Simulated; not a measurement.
[MnCl4(bpy)]- (C10H8Cl4MnN2⁻). Charge -1, multiplicity 3. Geometry PBE-D4/def2-SVP.

```tsv
atom	x (Å)	y (Å)	z (Å)
Mn1	1.535	1.529	-0.007
Cl2	1.140	1.664	-2.271
Cl3	1.708	1.173	2.260
N4	1.341	-0.461	-0.213
C5	2.360	-1.318	-0.424
C6	2.167	-2.688	-0.584
C7	0.851	-3.208	-0.523
C8	-0.202	-2.328	-0.301
C9	0.052	-0.944	-0.143
C10	-0.948	0.061	0.106
C11	-2.336	-0.184	0.247
C12	-3.205	0.868	0.509
C13	-2.671	2.174	0.632
C14	-1.299	2.360	0.483
N15	-0.453	1.342	0.224
H16	3.353	-0.840	-0.464
H17	3.036	-3.339	-0.758
H18	0.661	-4.285	-0.648
H19	-1.237	-2.695	-0.246
H20	-2.713	-1.212	0.150
H21	-4.285	0.685	0.621
H22	-3.313	3.043	0.840
H23	-0.812	3.346	0.562
Cl24	1.491	3.778	0.238
Cl25	3.779	1.480	-0.292
```

The 6-31G sets use Cartesian d functions. B3LYP takes the VWN-RPA correlation. Single mean-field runs in def2-TZVP are fitted with def2-universal-jkfit. At PBE-D4/def2-SVP, PBE-D4/def2-TZVP, r2SCANh-D4/def2-TZVP, B3LYP-D4/6-31G and others the charge -1 triplet is spin-contaminated (final ⟨S²⟩ up to 2.78, 2.00 for a pure state). The order of the spin states hangs on the level: the quintet lies 0.84 eV below the triplet at r2SCANh-D4/def2-TZVP, but 0.02 eV above it at PBE-D4/def2-TZVP.

Task: Estimate the α-spin orbital energies around the gap (eV) with PBE-D4/def2-SVP, PBE-D4/def2-TZVP, r2SCANh-D4/def2-TZVP, B3LYP-D4/6-31G, PBE0-D4/def2-SVP.

Result: 
```csv
orbital,PBE-D4/def2-SVP,PBE-D4/def2-TZVP,r2SCANh-D4/def2-TZVP,B3LYP-D4/6-31G,PBE0-D4/def2-SVP
HOMO−5,-2.04,-2.46,-3.46,-3.34,-3.69
HOMO−4,-2.04,-2.37,-3.36,-3.25,-3.55
HOMO−3,-1.97,-2.29,-3.31,-3.16,-3.52
HOMO−2,-1.77,-2.16,-3.27,-3.00,-3.52
HOMO−1,-1.67,-2.08,-2.99,-2.83,-3.20
HOMO,-1.53,-1.84,-2.97,-2.81,-3.15
LUMO,0.29,0.01,0.15,0.43,0.61
LUMO+1,0.44,0.22,0.23,1.25,0.70
LUMO+2,0.49,0.22,0.39,1.29,1.01
LUMO+3,1.05,0.74,1.17,1.46,1.87
LUMO+4,1.26,1.00,1.47,1.62,2.13
LUMO+5,2.53,2.22,2.85,3.00,3.55
β HOMO,-0.26,-0.56,-0.91,-1.27,-0.99
β LUMO,0.11,-0.16,0.32,0.42,0.98
```

Wall-clock times with 25 atoms in the input: PBE-D4/def2-TZVP single point, 8.5 s; PBE-D4/def2-SVP single point, 11 s; B3LYP-D4/6-31G single point, 13 s; r2SCANh-D4/def2-TZVP single point, 13 s; PBE0-D4/def2-SVP single point, 17 s. They ran on one NVIDIA H100 GPU, with 2 threads of AMD EPYC 7R13. Launch command: `dft run in.yaml --threads 2 --pin off --events-out ev --progress --plain --max-ram 32768MiB --backend cuda --devices 0, --max-vram 18GiB`. The times give a sense of scale, and aren't a controlled comparison. The hosts and some GPUs were shared with other jobs. The program was a development build.
